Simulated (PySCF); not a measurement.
PySCF input for CHO2, SMILES O=[C]O, multiplicity 2, ωB97X/def2-TZVPD. Geometry: PBE0-D3(BJ)/def2-TZVP. The isomer is the one that the SMILES or the coordinates give; other isomers of the formula were not compared. Other conformers were not sampled.

```python
import numpy as np
from pyscf import gto, scf, dft, lo
from pyscf.data import radii
from pyscf.prop.polarizability import uks as pol

mol = gto.M(
    atom='''
    O     0.17126699    1.15295571    0.00000000
    C    -0.41586709    0.13090245    0.00000000
    O     0.01661720   -1.11187805    0.00000000
    H     0.99212908   -1.11403602    0.00000000
    ''',
    basis='def2-TZVPD',
    charge=0,
    spin=1,
    max_memory=1600,
    verbose=4,
)
mf = dft.UKS(mol, xc='wb97x').density_fit(auxbasis='def2-universal-jkfit')
mf.grids.level = 3
mf.conv_tol = 1e-10
mf.max_cycle = 100
mf.kernel()
fine, coarse = mf.grids, dft.Grids(mol).set(level=1).build(with_non0tab=True)
for _ in range(3):  # follow internal instabilities
    mf.grids = coarse
    mo, _, stable, _ = mf.stability(return_status=True, nroots=4)
    mf.grids = fine
    if stable:
        break
    mf.kernel(mf.make_rdm1(mo, mf.mo_occ))
mf.analyze()

# [left out here: the lines that compute and print the populations, bond orders and multipoles]
```

Program output:

```
PySCF version 2.14.0

[INPUT] verbose = 4
[INPUT] num. atoms = 4
[INPUT] num. electrons = 23
[INPUT] charge = 0
[INPUT] spin (= nelec alpha-beta = 2S) = 1
[INPUT] symmetry False subgroup None
[INPUT] Mole.unit = angstrom
[INPUT] Symbol           X                Y                Z      unit          X                Y                Z       unit  Magmom
[INPUT]  1 O      0.171266990000   1.152955710000   0.000000000000 AA    0.323647705279   2.178770525653   0.000000000000 Bohr   0.0
[INPUT]  2 C     -0.415867090000   0.130902450000   0.000000000000 AA   -0.785874904320   0.247369779535   0.000000000000 Bohr   0.0
[INPUT]  3 O      0.016617200000  -1.111878050000   0.000000000000 AA    0.031401956957  -2.101144998415   0.000000000000 Bohr   0.0
[INPUT]  4 H      0.992129080000  -1.114036020000   0.000000000000 AA    1.874852241417  -2.105222970700   0.000000000000 Bohr   0.0

nuclear repulsion = 63.5564475065008
number of shells = 46
number of NR pGTOs = 173
number of NR cGTOs = 126
basis = def2-TZVPD
ecp = {}


******** <class 'pyscf.df.df_jk.DFUKS'> ********
method = DFUKS
initial guess = minao
damping factor = 0
level_shift factor = 0
DIIS = <class 'pyscf.scf.diis.CDIIS'>
diis_start_cycle = 1
diis_space = 8
diis_damp = 0
SCF conv_tol = 1e-10
SCF conv_tol_grad = None
SCF max_cycles = 100
direct_scf = False
number electrons alpha = 12  beta = 11
XC library pyscf.dft.libxc version 7.1.2
    S. Lehtola, C. Steigemann, M. J. T. Oliveira, and M. A. L. Marques,  SoftwareX 7, 1–5 (2018)
XC functionals = wb97x
    J.-D. Chai and M. Head-Gordon,  J. Chem. Phys. 128, 084106 (2008)
radial grids:
    Treutler-Ahlrichs [JCP 102, 346 (1995); DOI:10.1063/1.469408] (M4) radial grids

becke partition: Becke, JCP 88, 2547 (1988); DOI:10.1063/1.454033
pruning grids: <function nwchem_prune>
grids dens level: 3
symmetrized grids: False
atomic radii adjust function: <function treutler_atomic_radii_adjust>
small_rho_cutoff = 0
Set gradient conv threshold to 1e-05
tot grids = 52096
[...]
spin_pop of  0 O 2s        0.00355
spin_pop of  0 O 3s        0.00137
spin_pop of  0 O 4s        0.00087
spin_pop of  0 O 5s        0.00064
spin_pop of  0 O 6s        0.00018
spin_pop of  0 O 2px       0.21906
spin_pop of  0 O 2py       0.01262
spin_pop of  0 O 2pz      -0.02070
spin_pop of  0 O 3px       0.00110
spin_pop of  0 O 3py       0.00088
spin_pop of  0 O 3pz       0.00027
spin_pop of  0 O 4px       0.00086
spin_pop of  0 O 4py       0.00003
spin_pop of  0 O 4pz      -0.00004
spin_pop of  0 O 5px       0.00020
spin_pop of  0 O 5py      -0.00001
spin_pop of  0 O 5pz      -0.00001
spin_pop of  0 O 3dxy      0.00054
spin_pop of  0 O 3dyz     -0.00011
spin_pop of  0 O 3dz^2     0.00018
spin_pop of  0 O 3dxz      0.00002
spin_pop of  0 O 3dx2-y2   -0.00037
spin_pop of  0 O 4dxy      0.00006
spin_pop of  0 O 4dyz     -0.00001
spin_pop of  0 O 4dz^2     0.00008
spin_pop of  0 O 4dxz      0.00000
spin_pop of  0 O 4dx2-y2    0.00009
spin_pop of  0 O 5dxy      0.00016
spin_pop of  0 O 5dyz      0.00000
spin_pop of  0 O 5dz^2     0.00001
spin_pop of  0 O 5dxz     -0.00001
spin_pop of  0 O 5dx2-y2    0.00038
spin_pop of  0 O 4f-3      0.00000
spin_pop of  0 O 4f-2     -0.00001
spin_pop of  0 O 4f-1      0.00003
spin_pop of  0 O 4f+0      0.00001
spin_pop of  0 O 4f+1      0.00003
spin_pop of  0 O 4f+2     -0.00001
spin_pop of  0 O 4f+3      0.00003
spin_pop of  1 C 1s       -0.00001
spin_pop of  1 C 2s        0.24815
spin_pop of  1 C 3s        0.00789
spin_pop of  1 C 4s        0.00005
spin_pop of  1 C 5s        0.00003
spin_pop of  1 C 6s        0.00005
spin_pop of  1 C 2px       0.39141
spin_pop of  1 C 2py      -0.00742
spin_pop of  1 C 2pz       0.02672
spin_pop of  1 C 3px       0.00111
spin_pop of  1 C 3py       0.00038
spin_pop of  1 C 3pz       0.00049
spin_pop of  1 C 4px       0.00010
spin_pop of  1 C 4py       0.00012
spin_pop of  1 C 4pz       0.00003
spin_pop of  1 C 3dxy      0.00009
spin_pop of  1 C 3dyz     -0.00005
spin_pop of  1 C 3dz^2     0.00032
spin_pop of  1 C 3dxz     -0.00063
spin_pop of  1 C 3dx2-y2    0.00244
spin_pop of  1 C 4dxy      0.00016
spin_pop of  1 C 4dyz      0.00002
spin_pop of  1 C 4dz^2     0.00003
spin_pop of  1 C 4dxz     -0.00001
spin_pop of  1 C 4dx2-y2    0.00024
spin_pop of  1 C 5dxy      0.00012
spin_pop of  1 C 5dyz      0.00000
spin_pop of  1 C 5dz^2     0.00005
spin_pop of  1 C 5dxz      0.00000
spin_pop of  1 C 5dx2-y2    0.00081
spin_pop of  1 C 4f-3     -0.00008
spin_pop of  1 C 4f-2     -0.00000
spin_pop of  1 C 4f-1      0.00004
spin_pop of  1 C 4f+0      0.00003
spin_pop of  1 C 4f+1      0.00005
spin_pop of  1 C 4f+2     -0.00003
spin_pop of  1 C 4f+3      0.00007
spin_pop of  2 O 1s        0.00000
spin_pop of  2 O 2s        0.02868
spin_pop of  2 O 3s        0.00006
spin_pop of  2 O 4s        0.00161
spin_pop of  2 O 5s        0.00126
spin_pop of  2 O 6s        0.00021
spin_pop of  2 O 2px       0.00458
spin_pop of  2 O 2py       0.01418
spin_pop of  2 O 2pz      -0.00607
spin_pop of  2 O 3px       0.00048
spin_pop of  2 O 3py       0.00120
spin_pop of  2 O 3pz       0.00010
spin_pop of  2 O 4px       0.00003
spin_pop of  2 O 4py       0.00078
spin_pop of  2 O 4pz      -0.00004
spin_pop of  2 O 5px       0.00004
spin_pop of  2 O 5py      -0.00005
spin_pop of  2 O 5pz      -0.00002
spin_pop of  2 O 3dxy     -0.00017
spin_pop of  2 O 3dyz      0.00004
spin_pop of  2 O 3dz^2     0.00012
spin_pop of  2 O 3dxz     -0.00004
spin_pop of  2 O 3dx2-y2    0.00048
spin_pop of  2 O 4dxy     -0.00002
spin_pop of  2 O 4dyz      0.00000
spin_pop of  2 O 4dz^2    -0.00000
spin_pop of  2 O 4dxz     -0.00000
spin_pop of  2 O 4dx2-y2    0.00004
spin_pop of  2 O 5dxy      0.00004
spin_pop of  2 O 5dyz      0.00002
spin_pop of  2 O 5dz^2     0.00002
spin_pop of  2 O 5dxz     -0.00000
spin_pop of  2 O 5dx2-y2    0.00001
spin_pop of  2 O 4f-3      0.00001
spin_pop of  2 O 4f-2      0.00000
spin_pop of  2 O 4f-1      0.00003
spin_pop of  2 O 4f+0      0.00000
spin_pop of  2 O 4f+1      0.00000
spin_pop of  2 O 4f+2     -0.00000
spin_pop of  2 O 4f+3      0.00005
spin_pop of  3 H 1s        0.05550
spin_pop of  3 H 2s        0.00078
spin_pop of  3 H 3s        0.00013
spin_pop of  3 H 2px      -0.00000
spin_pop of  3 H 2py       0.00018
spin_pop of  3 H 2pz      -0.00004
spin_pop of  3 H 3px       0.00006
spin_pop of  3 H 3py       0.00094
spin_pop of  3 H 3pz       0.00006
 ** Mulliken Spin Density (per atom)  **
spin density of  0 O =      0.22200
spin density of  1 C =      0.67274
spin density of  2 O =      0.04766
spin density of  3 H =      0.05761
 ** Mulliken pop alpha/beta on meta-lowdin orthogonal AOs **
 ** Mulliken pop       alpha | beta **
pop of  0 O 1s        0.99998 | 0.99998
pop of  0 O 2s        0.83509 | 0.83154
pop of  0 O 3s        0.00548 | 0.00411
pop of  0 O 4s        0.00108 | 0.00021
pop of  0 O 5s        0.00087 | 0.00023
pop of  0 O 6s        0.00037 | 0.00019
pop of  0 O 2px       0.89683 | 0.67777
pop of  0 O 2py       0.79134 | 0.77873
pop of  0 O 2pz       0.73329 | 0.75399
pop of  0 O 3px       0.00204 | 0.00093
pop of  0 O 3py       0.00163 | 0.00076
pop of  0 O 3pz       0.00118 | 0.00091
pop of  0 O 4px       0.00112 | 0.00026
pop of  0 O 4py       0.00017 | 0.00014
pop of  0 O 4pz       0.00015 | 0.00019
pop of  0 O 5px       0.00038 | 0.00018
pop of  0 O 5py       0.00018 | 0.00019
pop of  0 O 5pz       0.00004 | 0.00005
pop of  0 O 3dxy      0.00391 | 0.00337
pop of  0 O 3dyz      0.00156 | 0.00167
pop of  0 O 3dz^2     0.00163 | 0.00145
pop of  0 O 3dxz      0.00043 | 0.00041
pop of  0 O 3dx2-y2    0.00241 | 0.00278
pop of  0 O 4dxy      0.00046 | 0.00040
pop of  0 O 4dyz      0.00001 | 0.00001
pop of  0 O 4dz^2     0.00035 | 0.00027
pop of  0 O 4dxz      0.00005 | 0.00005
pop of  0 O 4dx2-y2    0.00043 | 0.00033
pop of  0 O 5dxy      0.00022 | 0.00006
pop of  0 O 5dyz      0.00018 | 0.00017
pop of  0 O 5dz^2     0.00006 | 0.00005
pop of  0 O 5dxz      0.00009 | 0.00009
pop of  0 O 5dx2-y2    0.00055 | 0.00017
pop of  0 O 4f-3      0.00011 | 0.00011
pop of  0 O 4f-2      0.00006 | 0.00007
pop of  0 O 4f-1      0.00014 | 0.00012
pop of  0 O 4f+0      0.00005 | 0.00004
pop of  0 O 4f+1      0.00006 | 0.00003
pop of  0 O 4f+2      0.00002 | 0.00003
pop of  0 O 4f+3      0.00033 | 0.00029
pop of  1 C 1s        0.99996 | 0.99996
pop of  1 C 2s        0.64326 | 0.39511
pop of  1 C 3s        0.01211 | 0.00423
pop of  1 C 4s        0.00070 | 0.00065
pop of  1 C 5s        0.00026 | 0.00023
pop of  1 C 6s        0.00008 | 0.00003
pop of  1 C 2px       0.69655 | 0.30515
pop of  1 C 2py       0.38625 | 0.39367
pop of  1 C 2pz       0.35733 | 0.33061
pop of  1 C 3px       0.00321 | 0.00210
pop of  1 C 3py       0.00814 | 0.00776
pop of  1 C 3pz       0.00220 | 0.00170
pop of  1 C 4px       0.00049 | 0.00039
pop of  1 C 4py       0.00123 | 0.00111
pop of  1 C 4pz       0.00007 | 0.00004
pop of  1 C 3dxy      0.00256 | 0.00248
pop of  1 C 3dyz      0.00316 | 0.00321
pop of  1 C 3dz^2     0.00132 | 0.00101
pop of  1 C 3dxz      0.00095 | 0.00158
pop of  1 C 3dx2-y2    0.00440 | 0.00196
pop of  1 C 4dxy      0.00043 | 0.00027
pop of  1 C 4dyz      0.00007 | 0.00005
pop of  1 C 4dz^2     0.00010 | 0.00007
pop of  1 C 4dxz      0.00002 | 0.00003
pop of  1 C 4dx2-y2    0.00058 | 0.00034
pop of  1 C 5dxy      0.00059 | 0.00047
pop of  1 C 5dyz      0.00000 | 0.00000
pop of  1 C 5dz^2     0.00017 | 0.00012
pop of  1 C 5dxz      0.00002 | 0.00002
pop of  1 C 5dx2-y2    0.00088 | 0.00007
pop of  1 C 4f-3      0.00032 | 0.00040
pop of  1 C 4f-2      0.00003 | 0.00003
pop of  1 C 4f-1      0.00034 | 0.00029
pop of  1 C 4f+0      0.00020 | 0.00018
pop of  1 C 4f+1      0.00016 | 0.00011
pop of  1 C 4f+2      0.00008 | 0.00011
pop of  1 C 4f+3      0.00059 | 0.00051
pop of  2 O 1s        0.99998 | 0.99998
pop of  2 O 2s        0.81484 | 0.78617
pop of  2 O 3s        0.00175 | 0.00170
pop of  2 O 4s        0.00215 | 0.00054
pop of  2 O 5s        0.00174 | 0.00047
pop of  2 O 6s        0.00049 | 0.00028
pop of  2 O 2px       0.71946 | 0.71489
pop of  2 O 2py       0.77866 | 0.76449
pop of  2 O 2pz       0.89380 | 0.89987
pop of  2 O 3px       0.00315 | 0.00267
pop of  2 O 3py       0.00275 | 0.00155
pop of  2 O 3pz       0.00129 | 0.00120
pop of  2 O 4px       0.00053 | 0.00050
pop of  2 O 4py       0.00117 | 0.00039
pop of  2 O 4pz       0.00033 | 0.00037
pop of  2 O 5px       0.00019 | 0.00015
pop of  2 O 5py       0.00023 | 0.00028
pop of  2 O 5pz       0.00013 | 0.00016
pop of  2 O 3dxy      0.00124 | 0.00142
pop of  2 O 3dyz      0.00122 | 0.00118
pop of  2 O 3dz^2     0.00199 | 0.00188
pop of  2 O 3dxz      0.00034 | 0.00037
pop of  2 O 3dx2-y2    0.00315 | 0.00267
pop of  2 O 4dxy      0.00020 | 0.00023
pop of  2 O 4dyz      0.00003 | 0.00003
pop of  2 O 4dz^2     0.00035 | 0.00036
pop of  2 O 4dxz      0.00019 | 0.00019
pop of  2 O 4dx2-y2    0.00034 | 0.00030
pop of  2 O 5dxy      0.00014 | 0.00010
pop of  2 O 5dyz      0.00016 | 0.00014
pop of  2 O 5dz^2     0.00015 | 0.00013
pop of  2 O 5dxz      0.00012 | 0.00012
pop of  2 O 5dx2-y2    0.00025 | 0.00024
pop of  2 O 4f-3      0.00005 | 0.00004
pop of  2 O 4f-2      0.00003 | 0.00003
pop of  2 O 4f-1      0.00012 | 0.00009
pop of  2 O 4f+0      0.00009 | 0.00009
pop of  2 O 4f+1      0.00014 | 0.00014
pop of  2 O 4f+2      0.00000 | 0.00000
pop of  2 O 4f+3      0.00030 | 0.00025
pop of  3 H 1s        0.34087 | 0.28537
pop of  3 H 2s        0.00494 | 0.00417
pop of  3 H 3s        0.00321 | 0.00308
pop of  3 H 2px       0.00081 | 0.00081
pop of  3 H 2py       0.00090 | 0.00072
pop of  3 H 2pz       0.00072 | 0.00075
pop of  3 H 3px       0.00022 | 0.00016
pop of  3 H 3py       0.00159 | 0.00066
pop of  3 H 3pz       0.00031 | 0.00024
In total            12.00000 | 11.00000
 [note: PySCF takes these on meta-Lowdin orbitals]
 ** Mulliken atomic charges   ( Nelec_alpha | Nelec_beta ) **
charge of  0O =     -0.34668  (     4.28434      4.06234 )
charge of  1C =      0.41514  (     3.12880      2.45606 )
charge of  2O =     -0.41892  (     4.23329      4.18563 )
charge of  3H =      0.35045  (     0.35358      0.29597 )
Dipole moment(X, Y, Z, Debye):  1.29085, -1.59486, -0.00000
Mulliken charges [-0.3688  0.409  -0.3518  0.3117] spin [ 0.2006  0.7382 -0.0025  0.0637]
lowdin charges [ 0.0956 -0.299   0.0763  0.1271] spin [0.2569 0.5842 0.1272 0.0317]
meta_lowdin charges [-0.3467  0.4151 -0.4189  0.3505] spin [0.222  0.6727 0.0477 0.0576]
bond order O1-C2: Mayer 1.984, Wiberg (Lowdin) 3.086
bond order O1-O3: Mayer 0.014, Wiberg (Lowdin) 0.547
bond order C2-O3: Mayer 1.081, Wiberg (Lowdin) 2.169
bond order C2-H4: Mayer 0.094, Wiberg (Lowdin) 0.219
bond order O3-H4: Mayer 0.820, Wiberg (Lowdin) 1.059
dipole / D [ 1.2909 -1.5949 -0.    ] traceless quadrupole (Buckingham) / D A [[ 2.7437 -3.6451 -0.    ]
 [-3.6451 -3.4771 -0.    ]
 [-0.     -0.      0.7334]]
ESP charges [-0.3134  0.3058 -0.4339  0.4416]
Isotropic polarizability 21.7886180714
Polarizability anisotropy 8.68906604879
```

The run converged.
